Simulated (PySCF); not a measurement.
# Worked example: dipole moment from atomic charges

Al(H)2(F)(SH2) (AlFH4S), SMILES S.[F][AlH2] (of its parts, which are bonded in the computed structure), neutral, multiplicity 1. Atoms are numbered in the order given.

```xyz
7

Al     0.6132    -0.9487     0.0000
H      1.3602    -0.9880     1.3906
H      1.3602    -0.9880    -1.3906
F     -0.9712    -1.4956     0.0000
S     -0.0062     1.5555     0.0000
H     -0.9261     1.4406     0.9746
H     -0.9261     1.4406    -0.9746
```

The structure is a stationary point at B3LYP-D3(BJ)/def2-TZVP.

Charges (e) from HF/def2-TZVPD (PySCF):

| atom | ESP fit | IAO |
|---|---|---|
| Al1 | 1.024 | 0.980 |
| H2 | -0.342 | -0.286 |
| H3 | -0.342 | -0.286 |
| F4 | -0.535 | -0.660 |
| S5 | -0.196 | 0.044 |
| H6 | 0.195 | 0.104 |
| H7 | 0.195 | 0.104 |

The dipole moment of the full density is 3.64 D.

Q: What dipole moment does each set of point charges give, and which comes closer to that of the density?

A: 
μ = Σ q r, and 1 e Å = 4.8032 D.
ESP fit: Σ q r = (-0.143, 0.761, 0.000) e Å, |μ| = 3.72 D.
IAO: Σ q r = (0.271, 0.991, 0.000) e Å, |μ| = 4.93 D.
ESP fit comes closer in size. Point charges leave out the atoms' own dipoles (lone pairs, polarised bonds); fits to the potential absorb them, partitions of the density don't.
